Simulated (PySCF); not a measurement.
# `CSC[SiH3]`, C₂H₈SSi

Molfile (atoms numbered from 1):
```
C2H8SSi
     RDKit          3D

 12 11  0  0  0  0  0  0  0  0999 V2000
    2.3866    0.2747    0.3527 C   0  0  0  0  0  0  0  0  0  0  0  0
    0.8703   -0.0881    1.2593 S   0  0  0  0  0  0  0  0  0  0  0  0
   -0.3333   -0.0274   -0.0852 C   0  0  0  0  0  0  0  0  0  0  0  0
   -2.0776   -0.3984    0.5460 Si  0  0  0  0  0  4  0  0  0  0  0  0
    2.3454    1.2693   -0.1171 H   0  0  0  0  0  0  0  0  0  0  0  0
    2.5877   -0.4883   -0.4148 H   0  0  0  0  0  0  0  0  0  0  0  0
    3.2082    0.2642    1.0829 H   0  0  0  0  0  0  0  0  0  0  0  0
   -0.0803   -0.7678   -0.8642 H   0  0  0  0  0  0  0  0  0  0  0  0
   -0.3361    0.9703   -0.5583 H   0  0  0  0  0  0  0  0  0  0  0  0
   -2.4834    0.6082    1.5710 H   0  0  0  0  0  0  0  0  0  0  0  0
   -2.1297   -1.7630    1.1491 H   0  0  0  0  0  0  0  0  0  0  0  0
   -3.0257   -0.3341   -0.6081 H   0  0  0  0  0  0  0  0  0  0  0  0
  1  2  1  0
  2  3  1  0
  3  4  1  0
  1  5  1  0
  1  6  1  0
  1  7  1  0
  3  8  1  0
  3  9  1  0
  4 10  1  0
  4 11  1  0
  4 12  1  0
M  END
```

Computed with PySCF, GIAO B3LYP/6-31G* magnetisability, rotational g tensor and spin-rotation constants, non-relativistic, gas phase. Geometry: PBE0-D3(BJ)/def2-SVP.

Give the nuclear spin-rotation constants along the inertial axes (H = +C I·J) beside the isotropic shieldings.

Rotational constants 14.8657, 1.8801, 1.7406 GHz. A star marks the isotopologue with that one atom substituted, in its own axes.
```tsv
atom	isotope	Caa (kHz)	Cbb (kHz)	Ccc (kHz)	mean (kHz)	σ (ppm)
H5	1H	-1.556	-0.121	-0.039	-0.572	30.1
H6	1H	-1.558	-0.122	-0.039	-0.573	30.1
H7	1H	-0.399	-0.106	-0.200	-0.235	30.3
H8	1H	-1.482	-0.129	-0.058	-0.556	30.5
H9	1H	-1.482	-0.132	-0.055	-0.556	30.5
H10	1H	-1.347	-0.092	-0.013	-0.484	28.0
H11	1H	-1.351	-0.096	-0.009	-0.485	28.0
H12	1H	-0.527	-0.035	-0.162	-0.241	28.0
C1	13C*	1.913	0.269	0.274	0.819	166.6
S2	33S*	1.970	0.466	0.471	0.969	585.1
C3	13C*	2.024	0.241	0.244	0.836	173.0
Si4	29Si*	-7.090	-0.977	-0.894	-2.987	454.2
```
For the geometry as given, no vibrational averaging.

Timing: the PySCF run behind this (12 atoms in its input) took 5.8 s of wall time on one thread of Arm Neoverse V1, with a peak memory of 0.52 GiB. The host was shared with other jobs.
